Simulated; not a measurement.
Values are calculated unless marked as measured or tabulated.
Problem. Mc, 115 electrons, occupied as [Rn] 5f13 6d10 7s1 7p5 (a chosen configuration; the ground configuration is not known). Level of theory: scalar-relativistic Kohn-Sham, PBE, spin-unpolarised, spherical densities, finite nucleus; Fermi nuclear charge, rms radius 6.1 fm (estimated from 0.836 A^(1/3) + 0.57 fm) (a radial shooting solver on a logarithmic mesh with Libxc functionals). Some entries of the table are withheld. Estimate them.

orbital  occ.  eigenvalue (Ry)  <r^2> (bohr^2)  <1/r> (bohr^-1)
1s          2        -15204.67       0.0001275            201.2
2s          2        -3139.254        0.001846            47.48
2p          6        -2310.543        0.001989            32.56
3s          2        -848.3207         0.01210            16.76
3p          6        -628.1316         0.01490            12.76
3d         10        -501.9959         0.01282            11.41
4s          2        -246.9004         0.05396            7.305
4p          6        -175.7453         0.06973            5.823
4d         10        -127.8184         0.07535            5.190
4f         14        -84.36758         0.06760              (1)
5s          2        -66.94503          0.2057            3.473
5p          6        -43.05782          0.2798            2.802
5d         10              (2)          0.3549            2.403
6s          2        -13.81190          0.8124            1.621
5f         13              (3)          0.4858            1.992
6p          6         -6.99628           1.255              (4)
6d         10              (5)           2.244           0.9221
7s          1         -1.63886             (6)           0.6583
7p          5         -0.43572           10.00           0.4253

Solution. 
(1) 4f <1/r> (bohr^-1): 4.819
(2) 5d eigenvalue (Ry): -25.36200
(3) 5f eigenvalue (Ry): -9.26833
(4) 6p <1/r> (bohr^-1): 1.251
(5) 6d eigenvalue (Ry): -2.08193
(6) 7s <r^2> (bohr^2): 4.316

The calculation behind this needed 0.27 s of wall time on one thread (processor not recorded).
